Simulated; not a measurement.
Reactions of C₃H₉ClSi (`C[SiH](C)CCl`).

Isolated molecules relaxed with PBE0-D4/def2-TZVP; ΔE leaves out vibrations. CBS: MP2 limit from def2 TZ/QZ plus the TZ coupled-cluster correction, frozen cores. This one scheme is used for every species. One conformer a species, not always the lowest.

Task: Order these by ΔE at CCSD(T)/CBS, lowest first. (An estimate is asked.)
A. `C[SiH](C)CCl` + H₂O → `C[SiH](C)CO` + HCl
B. `C[SiH](C)CCl` + `O=C[SiH2]F` → `C[SiH](C)[SiH2]F` + `O=CCCl`
C. `C[SiH](C)CCl` + `CC#N` → `C[SiH](C)C#N` + `CCCl`
D. `C[SiH](C)CCl` → `CC([SiH3])CCl`

Result: C (-0.30 eV), B (+0.03 eV), A (+0.54 eV), D (+0.87 eV).

Largest T1 diagnostic: 0.014, for `O=C[SiH2]F`.

Wall times of runs on species here: PBE0-D4/def2-TZVP vibrational analysis (8 runs), 0.8 s to 6.3 min each. They ran on 2 to 4 threads of various AMD EPYC, Arm Neoverse and Intel Xeon processors (where recorded). Some shared hosts; development build.
